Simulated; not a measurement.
All-electron atom: neutral thorium in [Rn] 6d2 7s2.

All-electron calculation, scalar-relativistic Kohn-Sham, LDA (Slater exchange, VWN5 correlation), spin-polarised, spherical densities, finite nucleus; open shells are filled with parallel spins first (spin-orbit coupling, left out, can overturn this in heavy ions); Fermi nuclear charge, rms radius 5.7848 fm; hard spherical wall at 2.5 bohr. Program: a radial shooting solver on a logarithmic mesh with Libxc functionals.

Energy parts (eV):
total: -718529.62
kinetic: 838307.97
electron-nucleus: -1818301.04
Hartree: 273535.99
exchange-correlation: -12072.54

Orbitals (lengths in bohr, moments of r in powers of bohr):
orbital  occ.  eigenvalue (eV)       <r^4>
1s up       1        -109764.3   2.207e-07
1s down     1        -109764.3   2.207e-07
2s up       1        -20308.02  0.00003054
2s down     1        -20307.86  0.00003054
2p up       3        -17004.78  0.00002717
2p down     3        -17004.64  0.00002717
3s up       1        -5045.019    0.001080
3s down     1        -5044.927    0.001080
3p up       3        -4122.293    0.001267
3p down     3        -4122.196    0.001267
3d up       5        -3289.910   0.0009756
3d down     5        -3289.779   0.0009756
4s up       1        -1224.037     0.02222
4s down     1        -1223.879     0.02222
4p up       3        -922.3300     0.03062
4p down     3        -922.1703     0.03061
4d up       5        -608.2647     0.03902
4d down     5        -608.0809     0.03900
4f up       7        -271.6665     0.04794
4f down     7        -271.4727     0.04789
5s up       1        -229.4077      0.4310
5s down     1        -228.9426      0.4310
5p up       3        -138.5442      0.7331
5p down     3        -138.0903      0.7322
5d up       5         -41.7119       1.618
5d down     5         -41.2276       1.605
6s up       1          -2.5373       6.195
6s down     1          -1.5163       6.149
6p up       3          25.0022       7.791
6p down     3          26.2237       7.755
6d up       2          64.3149       9.173
6d down     0          65.6287       9.164
7s up       1         115.5134       9.961
7s down     1         116.4552       9.995
7p up       0         151.3884       9.756
7p down     0         152.2612       9.780
7d up       0         201.5713       9.364
7d down     0         202.4310       9.373

The highest occupied level is 7s down at 116.46 eV. The configuration is held as typed, so some empty levels lie below it. The spin density at the nucleus is -12.07 e/bohr^3 (1s -0.56, 2s -2.28, 3s -0.15, 4s 1.20, 5s -0.55, 6s -15.57, 7s 5.85). The electron density at the nucleus is 5.706e+06 e/bohr^3 (large components only). Summed over all electrons, <r^2> = 51.58 bohr^2, which gives a Langevin (diamagnetic) susceptibility term of -40.8 x 10^-6 cm^3/mol.

Run time: the calculation behind this needed 0.29 s (wall time) on one thread (processor not recorded).
